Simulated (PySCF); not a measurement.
All values: UKS B3LYP (pcH-1 on C H N O S Si) in PySCF, non-relativistic with spin–orbit coupling as a perturbation, on GFN2-xTB geometries; isolated species, one conformer each; SCF stability not tested. Couplings are averaged over nuclei equivalent by connectivity (but not across a short bond from an atom whose three angles sum to over 350°); widths count isotopes of over 50 % abundance and splittings of 0.05 mT or more. A GFN2-xTB geometry isn't a minimum of the functional, and hyperfine couplings can be far from their values at a DFT geometry.

Task: Order by largest proton coupling |a_iso| (mean over equivalent protons), largest first.
A. `C1C(C)(C)C(C)=C[C]=1` [radical]
B. `CC1=[C]OC(=S)[C@H]1C#N` [radical]
C. `CC1(C)C(=[C]C=C1)C` [radical]
D. `[CH]1C[SiH2]CN1` [radical]

Result: D (71 MHz), A (39 MHz), C (13 MHz), B (8 MHz).

Task: Order by g_iso, largest first.
A. `C1C[SiH2]C[N]1` [radical]
B. `CC1(C)C(=[C]C=C1)C` [radical]
C. `[CH]1C[SiH2]CN1` [radical]
D. `CC1=[C]OC(=S)[C@H]1C#N` [radical]

Result: A (2.0043), C (2.0029), D (2.0024), B (2.0021).

Behind the orders:

```json
{"species": "[CH]1C[SiH2]CN1", "state": "doublet", "largest spin population on": "carbon bonded to C, N and H", "population": "0.82", "g1": "2.0023", "g2": "2.0028", "g3": "2.0035", "⟨S²⟩": "0.754"}
{"species": "C1C[SiH2]C[N]1", "state": "doublet", "largest spin population on": "nitrogen bonded to 2 C", "population": "0.83", "g1": "2.0021", "g2": "2.0037", "g3": "2.0071", "⟨S²⟩": "0.754"}
{"species": "CC1=[C]C=CC1(C)C", "state": "doublet", "largest spin population on": "carbon bonded to 2 C", "population": "1.00", "g1": "2.0017", "g2": "2.0022", "g3": "2.0026", "⟨S²⟩": "0.759"}
{"species": "CC1=C[C]=CC1(C)C", "state": "doublet", "largest spin population on": "carbon bonded to 2 C", "population": "1.00", "g1": "2.0016", "g2": "2.0022", "g3": "2.0026", "⟨S²⟩": "0.759"}
{"species": "CC1=[C]OC(=S)[C@H]1C#N", "state": "doublet", "largest spin population on": "carbon bonded to C and O", "population": "0.97", "g1": "2.0006", "g2": "2.0022", "g3": "2.0045", "⟨S²⟩": "0.761"}
```

Means can hide wide spreads in the frozen geometry: C1C[SiH2]C[N]1, 2 × 1H from -1 to 146 MHz (mean 73); C1C[SiH2]C[N]1, 2 × 1H from 2 to 108 MHz (mean 55); [CH]1C[SiH2]CN1, 2 × 1H from 34 to 109 MHz (mean 71); [CH]1C[SiH2]CN1, 2 × 1H from 5 to 28 MHz (mean 17); C1C[SiH2]C[N]1, 2 × 1H from -2 to 14 MHz (mean 6).

Timing: 5 timed runs behind this (inputs of 13 to 19 atoms) took 26 s to 1.7 min of wall time each (median 87 s), on one thread of various Arm Neoverse and Intel Xeon processors. The hosts were shared, so the times are rough.
